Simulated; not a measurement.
Ideal-gas functions of CH4Cl2Si, SMILES `C[SiH](Cl)Cl` at 600 K and 1 bar, from a frequency run at PBE0-D4/def2-TZVP.

Molar mass 115.04 g/mol, point group Cs (symmetry number 1), electronic degeneracy 1, moments of inertia 117.36, 212.431, 301.684 u Å². Harmonic wavenumbers (cm⁻¹, unscaled): 163, 176, 188, 246, 501, 570, 679, 746, 760, 849, 894, 1279, 1440, 1442, 2261, 3054, 3144, 3150.

Use S(trans) = R[1.5 ln M + 2.5 ln T − 1.1517]; rotational temperatures θ = 24.2544 K / I; S(rot) = R[ln(√π/σ · √(T³/θAθBθC)) + 1.5]; for each mode x = 1.438777 ν̃/T, S = R[x/(eˣ − 1) − ln(1 − e⁻ˣ)] and H = RT x/(eˣ − 1); 1 cm⁻¹ = 0.0119627 kJ/mol; R = 8.31446 J/(mol·K).

**Question.** By hand: the entropy, in J/(mol·K).

**Answer.** Translation 182.6. Rotation: θ = 0.2067, 0.1142, 0.0804 K, giving 123.1. Vibration, mode by mode: 16.18, 15.55, 15.01, 12.82, 7.27, 6.33, 5.12, 4.51, 4.39, 3.71, 3.40, 1.64, 1.21, 1.20, 0.24, 0.05, 0.04, 0.04, in all 98.7. Electronic 0.0. Sum 404.4 J/(mol·K).

**Question.** By hand: H − E and G − E in kJ/mol, counted from the electronic energy.

**Answer.** Zero-point energy ½ × 21542 × 0.0119627 = 128.9; thermal vibration 31.1; translation, rotation and pV give 4 RT = 20.0. H − E = 180.0 kJ/mol, and G − E = 180.0 − 600 × 404.4/1000 = -62.6 kJ/mol.

Vibration gives 24 % of the entropy.

Wall-clock times of runs on this molecule (8 atoms): PBE0-D4/def2-TZVP relaxation, 21 s; PBE0-D4/def2-TZVP vibrational analysis, 1.9 min. They ran on 2 threads (processor not recorded). The program was a development build.
